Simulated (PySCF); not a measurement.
Ge(F)2(Me)(OH) (CH4F2GeO), SMILES [Ge]([OH])([CH3])([F])[F]. Atoms are numbered in the order given.

```xyz
9

C      0.1466     1.9127     0.0000
Ge     0.0120     0.0069     0.0000
O      1.5869    -0.7602     0.0000
F     -0.8897    -0.5958    -1.3521
F     -0.8897    -0.5958     1.3521
H      0.6911     2.2400     0.8966
H     -0.8593     2.3540     0.0000
H      0.6911     2.2400    -0.8966
H      1.5340    -1.7263     0.0000
```
Charge 0, spin multiplicity 1.

Geometry: r2SCAN-D4/def2-SVP. This is a generated structure with no PubChem entry under its InChIKey; it may be hypothetical. Other conformers were not sampled.

These are PBE/def2-TZVP in PySCF values and carry that method's errors.

ESP charges are fitted to the potential on shells at 1.4 to 2.0 van der Waals radii. Atomic charges (e):

| atom | ESP fit | Löwdin | IAO | meta-Löwdin |
|---|---|---|---|---|
| C1 | -0.67 | -0.46 | -0.73 | ___ |
| Ge2 | 1.06 | 0.26 | 1.54 | 1.43 |
| O3 | -0.67 | -0.19 | -0.73 | ___ |
| F4 | -0.36 | -0.11 | -0.50 | -0.48 |
| F5 | -0.36 | -0.11 | -0.50 | -0.48 |
| H6 | 0.20 | 0.14 | 0.19 | 0.16 |
| H7 | 0.20 | 0.14 | 0.19 | 0.16 |
| H8 | 0.20 | 0.14 | 0.19 | 0.16 |
| H9 | 0.41 | 0.18 | 0.37 | ___ |

Problem. Some entries are withheld; supply them. (Estimate from the structure and the level; the computed values follow.)

Solution. 
- C1, meta-Löwdin: -0.58
- O3, meta-Löwdin: -0.70
- H9, meta-Löwdin: 0.35
